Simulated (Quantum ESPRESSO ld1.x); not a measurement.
Am19+, configuration [Xe] 4f14 5d8 (the NIST ground configuration).

Method: scalar-relativistic Kohn-Sham, LDA (Slater exchange, VWN5 correlation), spin-polarised, spherical densities, point nucleus; open shells are filled with parallel spins first; computed with ld1.x of Quantum ESPRESSO 7.5.

Energy parts (eV):
total: -823415.7
kinetic: 984357.8
electron-nucleus: -2068854.6
Hartree: 273872.1
exchange-correlation: -12791.1

Orbitals (lengths in bohr, moments of r in powers of bohr):
orbital	occ.	eigenvalue (eV)	<r^2>
1s up	1	-125972	0.0002383
1s down	1	-125972	0.0002383
2s up	1	-24172.2	0.003547
2s down	1	-24171.7	0.003547
2p up	3	-19906.1	0.003233
2p down	3	-19905.7	0.003233
3s up	1	-6462.56	0.02273
3s down	1	-6462.26	0.02273
3p up	3	-5288.45	0.02471
3p down	3	-5288.14	0.02471
3d up	5	-4324.58	0.02062
3d down	5	-4324.16	0.02062
4s up	1	-1965.80	0.1039
4s down	1	-1965.28	0.1039
4p up	3	-1582.05	0.1223
4p down	3	-1581.53	0.1222
4d up	5	-1215.45	0.1324
4d down	5	-1214.85	0.1323
4f up	7	-833.824	0.1276
4f down	7	-833.200	0.1274
5s up	1	-731.807	0.4182
5s down	1	-729.722	0.4176
5p up	3	-605.510	0.5168
5p down	3	-603.202	0.5165
5d up	5	-475.194	0.6450
5d down	3	-472.837	0.6456

The highest occupied level is 5d down at -472.84 eV. Summed over all electrons, <r^2> = 13.57 bohr^2, which gives a Langevin (diamagnetic) susceptibility term of -10.8 x 10^-6 cm^3/mol. For comparison, the ionisation energy in NIST's Atomic Spectra Database is 481 eV (theoretical). In exact Kohn-Sham theory the highest level is minus the ionisation energy; the functional's error, spin-orbit coupling or QED terms that a run lacks, the filling of open shells and the uncertainty of a tabulated value can all part the two.

Beside tabulated values, note that scalar-relativistic runs lack spin-orbit coupling.

Time and hardware: the run behind this needed 0.95 s of wall time on one thread (processor not recorded).
